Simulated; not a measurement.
Reaction (substitution at a C–N bond): `N/C=C/C=O` + `OB(O)Cl` → `O[B-]1(Cl)OC=CC=[O+]1` + NH₃

Calculated with an electronic-structure code (gas phase, PBE0-D4/def2-TZVP geometries, no zero-point term in ΔE). CCSD(T)/CBS adds triple-zeta CCSD(T) − MP2 to the extrapolated MP2 energy (def2 sets, frozen cores). This one scheme is used for every species. Functionals use def2-TZVPP. Each species was taken in one conformer, which may not be the lowest.

CCSD(T)/CBS gives -0.01 eV.

**Question.** Another level gave +0.12 eV. Which?
A. r2SCAN/def2-TZVPP
B. CAM-B3LYP/def2-TZVPP
C. LDA (SPW92)/def2-TZVPP
D. CCSD(T)/def2-TZVPP

**Answer.** B. CAM-B3LYP 0.12, CCSD(T)/def2-TZVPP -0.02, LDA (SPW92) -0.15, r2SCAN 0.02 eV.

Largest T1 diagnostic among the species: 0.017.

In def2-TZVPP, CCSD(T) changes the Hartree–Fock value by −0.28 eV (the triples alone add −0.07 eV) and MP2 changes it by −0.25 eV. From PBE to PBE0 (25 % exact exchange), in def2-TZVPP and without D4, ΔE moves by −0.05 eV.

CCSD(T)/CBS has its own doubt, a few kJ/mol and more with outer-core shells, so smaller differences from it don't rank the levels.

Wall-clock times of runs on species here (4 to 12 atoms): PBE0-D4/def2-TZVPP single point (4 runs), 0.46 to 10 s each; PBE0-D4/def2-TZVP vibrational analysis (4 runs), 7.5 s to 4 min each. They ran on 2 to 8 threads of various AMD EPYC and Arm Neoverse processors (where recorded). Some hosts were shared, and the program was a development build.
